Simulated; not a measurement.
System: GeHBr, charge 0, singlet. The singlet is the ground state, as in other halogermylenes. GeHBr (SMILES [GeH][Br]).
B3LYP-D3(BJ)/def2-TZVP minimum from the program:
```
Ge
H 1 1.6033
Br 1 2.3663 2 93.42
```
Charge 0, spin multiplicity 1.

Total energies in cc-pVQZ, 12 correlated electrons, 28 frozen orbitals. UHF or UKS for unpaired electrons; spin-orbit terms are left out. Correlated methods leave the cores frozen (noble-gas shells, and filled d and f shells in the p block). No relativity. The restricted determinant of HBrGe ([GeH][Br], singlet) is unstable towards broken spin symmetry in at least one set run.

```tsv
method	program	energy (Eh)	minus CCSDT(Q) (mEh)
HF	unnamed code	-4648.47656	321.58
MP2	unnamed code	-4648.75470	43.45
CCSD	unnamed code	-4648.78283	15.32
CCSD(T)	unnamed code	-4648.79648	1.66
CCSDT(Q)	unnamed code	-4648.79814	0.00
```

Rough core times of the program's runs on a shared machine: CCSD(T) 30 s, CCSDT(Q) 30 min.
